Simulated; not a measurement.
[OsCp(C5H4Cl)]+ (C₁₀H₉ClOs⁺) was relaxed with PBE-D4 (def2-SVP) in these states: charge +1 doublet, charge +1 quartet, charge +2 singlet. The geometries follow in no particular order.

In the def2 sets Os takes a core potential; there is no spin–orbit coupling.

A:

```xyz
21

Os   -0.3704    0.6187   -0.1338
C    -0.2049   -1.6535   -1.2864
C     0.9163   -0.9049   -1.7068
C     0.4559    0.3693   -2.2235
C    -0.9922    0.3621   -2.1841
C    -1.3950   -0.8546   -1.5100
H    -0.1836   -2.6385   -0.8018
H     1.9684   -1.2048   -1.6130
H     1.0869    1.1354   -2.6919
H    -1.6608    1.1157   -2.6241
H    -2.4278   -1.1835   -1.3357
C    -0.8300    0.2876    2.0675
Cl   -2.4176    0.0086    2.6528
C    -0.2551    1.5911    1.7832
C     1.1189    1.3541    1.3898
C     1.4052   -0.0565    1.5890
C     0.2239   -0.7109    1.9872
H    -0.7515    2.5611    1.9272
H     1.8611    2.1299    1.1627
H     2.3703   -0.5414    1.3893
H     0.0821   -1.7850    2.1625
```

B:

Cartesian coordinates in Å:
```
Os -0.2807 0.2596 0.0167
C 1.8237 1.0476 0.1150
C 1.7180 -0.2272 0.8084
C 0.8317 -0.0685 1.9502
C 0.3353 1.2638 1.9125
C 0.9501 1.9580 0.7726
H 2.4446 1.2602 -0.7674
H 2.2741 -1.1416 0.5532
H 0.5740 -0.8414 2.6886
H -0.3913 1.6960 2.6180
H 0.7724 3.0035 0.4771
C -1.9985 -0.1117 -1.1308
Cl -2.6780 1.3603 -0.5449
C -1.9065 -1.2613 -0.2403
C -0.6771 -1.8795 -0.6152
C -0.0804 -1.1549 -1.7405
C -0.9171 -0.0594 -2.1066
H -2.6227 -1.5644 0.5362
H -0.2462 -2.7754 -0.1427
H 0.8636 -1.4273 -2.2363
H -0.7891 0.6638 -2.9240
```

C:

Cartesian coordinates in Å:
```
Os -0.046 -0.059 -0.171
C -0.682 2.077 -0.032
C -1.052 1.375 1.176
C -2.003 0.339 0.839
C -2.191 0.376 -0.580
C -1.372 1.451 -1.121
H 0.003 2.931 -0.104
H -0.687 1.603 2.186
H -2.488 -0.351 1.540
H -2.842 -0.295 -1.155
H -1.299 1.744 -2.177
C 1.328 -1.580 -1.077
Cl 1.005 -2.189 -2.641
C 0.762 -2.107 0.144
C 1.211 -1.239 1.202
C 2.006 -0.175 0.623
C 2.063 -0.366 -0.804
H 0.174 -3.027 0.241
H 0.998 -1.377 2.270
H 2.500 0.634 1.176
H 2.614 0.237 -1.535
```

Judge from the bond lengths which geometry belongs to which state (an estimate).

A is the charge +1 quartet (Os1–C16 2.565 Å, Os1–C17 2.573 Å, Os1–C3 2.540 Å); B is the charge +2 singlet (Os1–C16 2.265 Å, Os1–C17 2.239 Å, Os1–C3 2.204 Å); C is the charge +1 doublet (Os1–C16 2.203 Å, Os1–C17 2.223 Å, Os1–C3 2.210 Å).

Timing: 3 timed runs behind this (PBE-D4/def2-SVP relaxation; inputs of 21 atoms) took 36 to 71 s of wall time each, on one NVIDIA H100 GPU, with 2 threads of AMD EPYC 7R13. Launch command: `dft run in.yaml --threads 2 --pin off --events-out ev --progress --plain --max-ram 32768MiB --backend cuda --devices 0, --max-vram 18GiB`. The hosts and some GPUs were shared, and the program was a development build.
